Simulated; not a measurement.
Rg, 111 electrons, occupied as [Rn] 5f14 6d10 7s0.5 7p0.5 (fractional occupations, a model configuration). All-electron calculation, Dirac Kohn-Sham, PBE, spin-unpolarised, spherical densities, finite nucleus; open shells fill j = l - 1/2 first; Fermi nuclear charge, rms radius 6.05 fm (estimated from 0.836 A^(1/3) + 0.57 fm). Program: a radial shooting solver on a logarithmic mesh with Libxc functionals.

Radial electron density D(r) = 4 pi r^2 rho(r):

r (bohr),D(r) (e/bohr)
0.0005334,35.54
0.0007464,51.59
0.001053,73.47
0.001473,100.5
0.002062,131.8
0.002908,164.5
0.00407,190.0
0.005695,200.3
0.007969,191.0
0.01124,171.9
0.01573,170.3
0.02201,199.7
0.03105,224.6
0.04345,201.2
0.0608,189.6
0.08508,226.4
0.12,190.6
0.1679,159.9
0.235,172.5
0.3315,92.88
0.4638,72.71
0.6491,59.01
0.9083,31.05
1.281,16.65
1.793,7.962
2.509,3.000
3.539,0.7827
4.952,0.1421
6.929,0.01776
9.697,0.001314

D(r) has 5 maxima, at r = 0.00574, 0.0313, 0.0900, 0.213, 0.494 bohr, and minima at 0.0136, 0.0548, 0.156, 0.421 bohr, inside which lie 2.24, 10.54, 30.38, 63.57 electrons.

Timing: the calculation behind this took 0.33 s (wall time) on one thread of Arm Neoverse N1. The host was shared with other jobs.
